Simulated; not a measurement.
Breaking the Se4–H5 bond in AlH3Se (SMILES [AlH2][SeH]) (multiplicity 1 held, fragments rigid). Energies count from the point at 1.472 Å.
Geometry at that point (charge 0, multiplicity 1):
```tsv
atom	x (Å)	y (Å)	z (Å)
Al	0.3641	0.0275	-1.5573
H	-0.6985	-0.5698	-2.5521
H	1.7454	0.6424	-1.9937
Se	-0.2012	-0.0305	0.6966
H	1.0606	0.6067	1.1072
```

Restricted levels (R-, RO-) in cc, def2 and unpolarised 6-31G sets keep to the state of the molecule at rest. Active spaces are followed from a long bond inwards. Levels need not reach the same state.

Frozen-core correlation. Filled d and f shells under p-block atoms count as core.

Run with Gaussian orbitals. Each number belongs to the level named beside it.

R-PBE/def2-TZVPP gives 472.3 kJ/mol for the energy at R = 4.710 Å.

Where do these levels fall relative to PBE: R-r2SCAN/def2-TZVPP, R-B3LYP/def2-TZVPP, R-wB97X-V/def2-TZVPP, R-MP2/def2-TZVPP, R-CCSD(T)/def2-TZVPP, SC-NEVPT2 on CASSCF(4,3)/def2-TZVPP, FIC-MRCISD+Q on CASSCF(4,3)/def2-TZVPP.

R-r2SCAN/def2-TZVPP 38.5; R-B3LYP/def2-TZVPP 46.6; R-wB97X-V/def2-TZVPP 188.5; R-MP2/def2-TZVPP -46.7; R-CCSD(T)/def2-TZVPP -166.8; SC-NEVPT2 on CASSCF(4,3)/def2-TZVPP -142.4; FIC-MRCISD+Q on CASSCF(4,3)/def2-TZVPP -129.2 kJ/mol. 3 of 7 lie above PBE; the widest gap is to R-wB97X-V/def2-TZVPP. With the bond stretched this far, restricted coupled cluster breaks down: the R-CCSD(T) value, which falls below both multireference levels, reflects a failure of the method and is not the bond's true energy.

Doubts at one or more of the structures used: a restricted determinant that unrestricted orbitals would lower (R-PBE/def2-TZVPP, R-r2SCAN/def2-TZVPP, R-B3LYP/def2-TZVPP, R-wB97X-V/def2-TZVPP, R-MP2/def2-TZVPP, R-CCSD(T)/def2-TZVPP); other coupled-cluster roots lie near (R-CCSD(T)/def2-TZVPP); active orbitals that take no part (SC-NEVPT2 on CASSCF(4,3)/def2-TZVPP, FIC-MRCISD+Q on CASSCF(4,3)/def2-TZVPP).
